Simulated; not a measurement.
A geometry optimisation was started from the structure below. [ZrF4]+ (intended: bonds Zr1–F2, Zr1–F3, Zr1–F4, Zr1–F5), positions of Zr1 and F2 exchanged.

```xyz
5

Zr     1.1997     0.8658    -1.1027
F      0.0000     0.0000     0.0000
F      0.9106    -1.1602     1.1089
F     -1.2049    -0.9485    -1.0264
F     -0.9053     1.2428     1.0201
```
Charge +1, spin multiplicity 2.

Level of theory: PBE0/def2-TZVP with def2 ECPs, unrestricted.

After 17 energy evaluations the energy has fallen by 320.7 kcal/mol and the intended bonds are there. Against the start: Newly counted as bonds: Zr1–F3 (3.01 → 2.01 Å), Zr1–F4 (3.01 → 1.84 Å), Zr1–F5 (3.01 → 1.84 Å). The end point (C2v): minimum.

Final geometry:
Bonds (Å): Zr1–F2 2.012, Zr1–F3 2.012, Zr1–F4 1.838, Zr1–F5 1.838; angles (°): F2–Zr1–F3 59.5, F2–Zr1–F4 118.0, F2–Zr1–F5 118.0, F3–Zr1–F4 118.1, F3–Zr1–F5 118.1, F4–Zr1–F5 114.4.

At the end point <S²> = 0.76. Spin–orbit coupling is left out, which matters for heavy atoms. The multiplicity was held at 2; other spin states were not compared, and one may lie lower. Bonds are judged by distance (1.2 times the sum of covalent radii, 1.32 for bridging hydrogen, 1.5 where pieces are held stiffly; atoms across a flat four-ring of two O, N, S or halogen bridges, and doubly bridged s-block atoms, are not joined).
